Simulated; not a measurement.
Reactions of `C[SiH2]CCCl`.

Gas-phase electronic energies from the program, PBE0-D4/def2-TZVP geometries. CCSD(T)/CBS is the MP2 limit (def2-TZVPP, def2-QZVPP) plus CCSD(T) − MP2 in def2-TZVPP, frozen cores. This one scheme is used for every species. def2 core potentials past Kr. For Te outer-core shells are correlated without core-valence functions, which leaves a few kJ/mol of doubt a bond. One conformer a species, not always the lowest.

```tsv
reaction	CCSD/CBS(def2) (kJ/mol)	CCSD(T)/CBS(def2) (kJ/mol)
`C[SiH2]CCCl` + `CCCl` → `CC(Cl)CCl` + `C[SiH2]C`	-16	-17
`C[SiH2]CCCl` + CH₃OH → `COCCCl` + `C[SiH3]`	68	69
`C[SiH2]CCCl` + `[SiH3][TeH]` → `C[SiH2][Te][SiH3]` + `CCCl`	-78	-79
`C[SiH2]CCCl` + `BNC` → `BN(C)[SiH2]C` + `CCCl`	-49	-49
`C[SiH2]CCCl` + H–F → `FCCl` + `C[SiH2]C`	47	49
`C[SiH2]CCCl` + `C=N` → `C=N[SiH2]C` + `CCCl`	-48	-46
`C[SiH2]CCCl` + H–F → `C[SiH2]CF` + `CCl`	76	79
`C[SiH2]CCCl` + `CCC` → `CC(C)CCCl` + `C[SiH3]`	26	25
`C[SiH2]CCCl` + `SS` → `C[SiH2]CSS` + `CCl`	3	0
`C[SiH2]CCCl` + PH₃ → `C[SiH2]P` + `CCCl`	-28	-28
```

Largest T1 diagnostic: 0.013, for PH₃.

Wall-clock times of runs on species here: PBE0-D4/def2-TZVP vibrational analysis (19 runs), 1.2 s to 3.4 min each. They ran on 2 to 4 threads of various Arm Neoverse and Intel Xeon processors (where recorded). Some shared hosts; development build.
